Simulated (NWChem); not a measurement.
```tsv
	SMILES	formula	geometry optimised at
A	[CH3][Ti]([F])=[S]	CH3FSTi	PBE0/def2-SVP
B	[OH][SbH][OH]	SbH3O2	PBE0/def2-SVP
C	[SH][Al]([Cl])[CH3]	CH4AlClS	PBE0/def2-SVP
D	[I][Al]([OH])[CH3]	CH4AlIO	PBE0/def2-SVP
```

Rank by dipole moment, lowest first, as NWChem gives it at B3LYP/def2-SVP; def2 core potentials past Kr. Flexible species stand in one conformer each, which need not be the lowest.

D (0.88 D), B (1.16 D), C (2.61 D), A (3.97 D)
